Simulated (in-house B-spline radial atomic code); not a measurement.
Configurations of At VII (At6+), with energies counted from [Xe] 4f14 5d10 6s1. Computed with a radial B-spline atomic code at the basis-set limit: Dirac-Hartree-Fock, average of configuration, Fermi nucleus of rms radius 5.53912 fm. Energies include first-order Breit, QED and recoil terms.

Occupations are held fixed; configurations that lie above the ionisation limit could autoionise.

```
          configuration  E - E(ref) (eV)  highest orbital  its <r> (bohr)
     [Xe] 4f14 5d10 5f1           35.768            5f7/2           1.906
    [Xe] 4f14 5d10 10g1           78.328           10g7/2            19.7
  [Xe] 4f14 5d9 6s1 8f1           101.71            8f7/2           8.702
 [Xe] 4f14 5d9 6s1 10f1           107.85           10f7/2           15.29
 [Xe] 4f13 5d10 6s1 6p1           212.08            6p3/2           2.049
 [Xe] 4f13 5d10 6s1 6d1           233.46            6d5/2           2.597
 [Xe] 4f13 5d10 5g1 6s1           256.19            5g7/2           3.801
 [Xe] 4f13 5d10 6s1 7g1           269.35            7g7/2           8.809
[Xe] 4f13 5d10 6s1 10p1           270.31           10p3/2            11.1
 [Xe] 4f13 5d10 6s1 8g1            272.6            8g7/2           11.97
```

Question: Order these further configurations by energy, lowest first.
A. [Kr] 4d9 4f14 5s2 5p6 5d10 6s1 7g1
B. [Xe] 4f14 5d10 8g1
C. [Xe] 4f13 5d10 6s1 9d1
D. [Kr] 4d10 4f14 5s2 5p5 5d10 6s1 10f1
E. [Xe] 4f14 5d10 10d1

Answer: E (74.105 eV), B (74.52 eV), D (197.79 eV), C (268.57 eV), A (582.07 eV).

Question: How far above the reference does [Kr] 4d9 4f14 5s2 5p6 5d10 5f1 6s1 lie?

Answer: 543.99 eV; its least bound orbital is 5f7/2 with <r> = 1.776 bohr.

Question: How far above the reference does [Xe] 4f14 5d9 6s1 9g1 lie?

Answer: 108.34 eV; its least bound orbital is 9g7/2 with <r> = 15.57 bohr.

Question: How far above the reference does [Kr] 4d10 4f14 5s2 5p5 5d10 5g1 6s1 lie?

Answer: 179.65 eV; its least bound orbital is 5g7/2 with <r> = 3.796 bohr.

Question: One of these lies 524.8 eV from the reference. Which?
A. [Kr] 4d9 4f14 5s2 5p6 5d10 6s1 6p1
B. [Kr] 4d10 4f14 5s2 5p5 5d10 6s1 6f1
C. [Xe] 4f14 5d10 7d1

Answer: A.

Time and hardware: 22 timed runs behind this took 1.5 to 2.2 s of wall time each (median 1.9 s), on one thread (processor not recorded).
